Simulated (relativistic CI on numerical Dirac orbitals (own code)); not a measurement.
## Inner-shell lines of Ac55+

Method of calculation: Dirac-Coulomb-Breit CI, orbitals from a KLI potential per configuration, model QED (radiative potential, 1s self-energy scaled to tabulated hydrogen-like ionisation energies), valence Slater integrals scaled by 0.85 (own radial code, finite nucleus).

Configurations in the expansion (outside the closed core [Ar]): 3d¹⁰4s²4p⁴, 3d⁹4s²4p⁵, 3d⁹4s²4p⁴4f, 3d⁹4s²4p⁴5p, 3d¹⁰4s4p⁵, 3d⁹4s4p⁵4f, 3d⁹4s4p⁵5p. Levels of other configurations are missing.

The table holds the strongest lines. The upper levels have an inner-shell vacancy. Auger decay, open to those above the ionisation limit, is not computed, and radiative decays to configurations outside the model are missing too. Absolute energies can be off by a few tenths of a per cent, and at this charge the scaling can make term splittings too narrow, so close lines can change order. LS names give the leading component, which can be well under half, for lower levels too. Brackets number the levels in order of energy.

| E (eV) | Upper | Lower | A (s⁻¹) | gA (s⁻¹) |
| --- | --- | --- | --- | --- |
| 3306.8 | 3d⁹4s²4p⁴4f ³D°3 [82] | 3d¹⁰4s²4p⁴ ³P2 [1] | 5.17e+14 | 3.62e+15 |
| 3307.9 | 3d⁹4s4p⁵4f ³D3 [355] | 3d¹⁰4s4p⁵ ³P°2 [5] | 4.58e+14 | 3.20e+15 |
| 3308.3 | 3d⁹4s²4p⁴4f ³P°2 [83] | 3d¹⁰4s²4p⁴ ³P2 [1] | 5.23e+14 | 2.61e+15 |
| 3308.5 | 3d⁹4s²4p⁴4f ³D°2 [212] | 3d¹⁰4s²4p⁴ ³P1 [3] | 5.23e+14 | 2.62e+15 |
| 3308.5 | 3d⁹4s4p⁵4f ¹D2 [363] | 3d¹⁰4s4p⁵ ¹P°1 [6] | 5.35e+14 | 2.67e+15 |
| 3308.7 | 3d⁹4s²4p⁴4f ¹F°3 [215] | 3d¹⁰4s²4p⁴ ¹D2 [4] | 5.23e+14 | 3.66e+15 |
| 3310.8 | 3d⁹4s4p⁵4f ³D2 [493] | 3d¹⁰4s4p⁵ ³P°1 [9] | 5.37e+14 | 2.69e+15 |
| 3310.9 | 3d⁹4s²4p⁴4f ¹D°2 [217] | 3d¹⁰4s²4p⁴ ¹D2 [4] | 5.27e+14 | 2.64e+15 |
| 3311.2 | 3d⁹4s4p⁵4f ³P2 [362] | 3d¹⁰4s4p⁵ ³P°2 [5] | 3.65e+14 | 1.82e+15 |
| 3445.8 | 3d⁹4s²4p⁴4f ³D°3 [118] | 3d¹⁰4s²4p⁴ ³P2 [1] | 2.78e+14 | 1.94e+15 |
| 3449.3 | 3d⁹4s²4p⁴4f ¹P°1 [131] | 3d¹⁰4s²4p⁴ ¹S0 [2] | 7.11e+14 | 2.13e+15 |
| 3449.9 | 3d⁹4s²4p⁴4f ¹F°3 [344] | 3d¹⁰4s²4p⁴ ¹D2 [4] | 5.75e+14 | 4.03e+15 |
| 3449.9 | 3d⁹4s²4p⁴4f ³D°3 [123] | 3d¹⁰4s²4p⁴ ³P2 [1] | 4.63e+14 | 3.24e+15 |
| 3450.0 | 3d⁹4s²4p⁴4f ³P°2 [124] | 3d¹⁰4s²4p⁴ ³P2 [1] | 5.31e+14 | 2.66e+15 |
| 3450.2 | 3d⁹4s4p⁵4f ¹D2 [438] | 3d¹⁰4s4p⁵ ¹P°1 [6] | 6.98e+14 | 3.49e+15 |
| 3450.3 | 3d⁹4s4p⁵4f ³P2 [419] | 3d¹⁰4s4p⁵ ³P°2 [5] | 4.69e+14 | 2.34e+15 |
| 3451.1 | 3d⁹4s4p⁵4f ¹P1 [439] | 3d¹⁰4s4p⁵ ¹P°1 [6] | 7.52e+14 | 2.26e+15 |
| 3451.1 | 3d⁹4s²4p⁴4f ³D°2 [334] | 3d¹⁰4s²4p⁴ ³P1 [3] | 3.70e+14 | 1.85e+15 |
| 3453.8 | 3d⁹4s²4p⁴4f ³D°1 [489] | 3d¹⁰4s²4p⁴ ³P0 [7] | 7.91e+14 | 2.37e+15 |
| 3453.8 | 3d⁹4s²4p⁴4f ¹D°2 [356] | 3d¹⁰4s²4p⁴ ¹D2 [4] | 6.93e+14 | 3.46e+15 |

The calculation behind this took 1.8 s of wall time on one thread (processor not recorded).
